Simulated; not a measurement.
`B[SiH](C)[SiH3]` and `B[SiH](C)Cl` differ in one atom or group.

PBE0-D4/def2-TZVP geometries, multiplicity 1.

```tsv
property	`B[SiH](C)[SiH3]`
HOMO energy (ωB97M-V/def2-TZVPP) / eV	-9.63
LUMO energy (PBE0/def2-TZVPP) / eV	-2.35
size of the dipole moment (PBE/def2-TZVPP) / D	1.01
HOMO–LUMO gap (PBE0/def2-TZVPP) / eV	5.26
HOMO–LUMO gap (ωB97M-V/def2-TZVPP) / eV	9.15
LUMO energy (PBE/def2-TZVPP) / eV	-3.28
```

(1) What does the change do to each property? (Best estimate.)

Results:

(1) Computed: 
| property | `B[SiH](C)Cl` | shift |
| --- | --- | --- |
| HOMO energy (ωB97M-V/def2-TZVPP) / eV | -10.15 | -0.52 |
| LUMO energy (PBE0/def2-TZVPP) / eV | -2.44 | -0.09 |
| size of the dipole moment (PBE/def2-TZVPP) / D | 1.87 | 0.86 |
| HOMO–LUMO gap (PBE0/def2-TZVPP) / eV | 5.56 | 0.30 |
| HOMO–LUMO gap (ωB97M-V/def2-TZVPP) / eV | 9.67 | 0.52 |
| LUMO energy (PBE/def2-TZVPP) / eV | -3.43 | -0.15 |

With PBE0 the HOMO falls by 0.39 eV and the LUMO falls by 0.09 eV, so the gap widens by about 0.30 eV. PBE moves the HOMO by -0.23 eV and ωB97M-V by -0.52 eV. The zero-point energy changes by -60.5 kJ/mol with -9 modes. Dipoles are sizes alone; their direction can turn.

Wall times of runs on species here (10 to 13 atoms): PBE0-D4/def2-TZVPP single point (2 runs), 3.3 to 4.1 s each; PBE0-D4/def2-TZVP vibrational analysis (2 runs), 2.6 to 2.7 min each. They ran on 2 to 4 threads of Arm Neoverse V1 or Arm Neoverse V2. The hosts were shared with other jobs. The program was a development build.
